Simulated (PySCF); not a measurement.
Isomers of C10H8O2, one GFN2-xTB conformer each. Single-point energies are computed at PBE0/pcSseg-1 (PySCF, gas phase, no added dispersion term), electronic only.

| SMILES | GFN2-xTB relative energy (kJ/mol) |
| --- | --- |
| COC(=O)C#Cc1ccccc1 | 140.7 |
| C=Cc1cccc2c1COC2=O | 0.0 |
| C#Cc1cccc2c1OCCO2 | 124.4 |
| C#Cc1cccc(C(=O)OC)c1 | 139.9 |
| C#Cc1ccccc1C(=O)OC | 145.2 |

Conformers: `[CH3:1][O:2][C:3](=[O:4])[C:5]#[C:6][c:7]1[cH:8][cH:9][cH:10][cH:11][cH:12]1` with C1–O2–C3–O4 0°; `[CH2:1]=[CH:2][c:3]1[cH:4][cH:5][cH:6][c:7]2[c:8]1[CH2:9][O:10][C:11]2=[O:12]` with C1–C2–C3–C4 17°; `[CH:1]#[C:2][c:3]1[cH:4][cH:5][cH:6][c:7]2[c:8]1[O:9][CH2:10][CH2:11][O:12]2` with C7–C8–O9–C10 -14°, C8–O9–C10–C11 45°, O9–C10–C11–O12 -63°, C10–C11–O12–C7 46°; `[CH:1]#[C:2][c:3]1[cH:4][cH:5][cH:6][c:7]([C:8](=[O:9])[O:10][CH3:11])[cH:12]1` with C6–C7–C8–O9 0°, C7–C8–O10–C11 180°; `[CH:1]#[C:2][c:3]1[cH:4][cH:5][cH:6][cH:7][c:8]1[C:9](=[O:10])[O:11][CH3:12]` with C7–C8–C9–O10 -19°, C8–C9–O11–C12 180°.

**Question.** What does PBE0/pcSseg-1 give for the same structures?

**Answer.** 
| SMILES | PBE0/pcSseg-1 E (Eh) | PBE0/pcSseg-1 (kJ/mol) | GFN2-xTB (kJ/mol) | point group |
| --- | --- | --- | --- | --- |
| C=Cc1cccc2c1COC2=O | -535.64800 | 0.0 | 0.0 | C1 |
| C#Cc1cccc(C(=O)OC)c1 | -535.59491 | 139.4 | 139.9 | Cs |
| COC(=O)C#Cc1ccccc1 | -535.59080 | 150.2 | 140.7 | Cs |
| C#Cc1ccccc1C(=O)OC | -535.58647 | 161.5 | 145.2 | C1 |
| C#Cc1cccc2c1OCCO2 | -535.56264 | 224.1 | 124.4 | C1 |

Both levels put the same isomer lowest; measured from each level's own lowest isomer, the values differ by up to 99.7 kJ/mol (C#Cc1cccc2c1OCCO2: 124.4 against 224.1). As drawn, the lowest has a C=O bond, a C(=O)–O unit and a C=C bond outside aromatic rings, which the highest lacks; the highest has a C≡C bond, which the lowest lacks.

**Question.** Which frontier levels, dipoles and rotational constants go with these structures?

**Answer.** 
```
              SMILES  HOMO (eV, PBE0/pcSseg-1)  LUMO (eV)  dipole (D)       A, B, C (MHz)
  C=Cc1cccc2c1COC2=O                     -7.23      -1.87        5.43  1861, 743.3, 534.3
C#Cc1cccc(C(=O)OC)c1                     -7.13      -1.61        1.34  1731, 590.0, 441.3
  COC(=O)C#Cc1ccccc1                     -7.25      -1.87        2.62  3454, 343.8, 313.3
  C#Cc1ccccc1C(=O)OC                     -7.10      -1.65        1.66  1512, 827.0, 544.1
   C#Cc1cccc2c1OCCO2                     -6.45      -0.89        1.87  1459, 955.1, 587.8
```

Timing: 5 timed runs behind this (PBE0/pcSseg-1 NMR shielding; inputs of 20 atoms) needed 46 s to 3.1 min of wall time each (median 62 s), on one thread of Arm Neoverse V1 (where recorded). Some hosts were shared with other jobs.
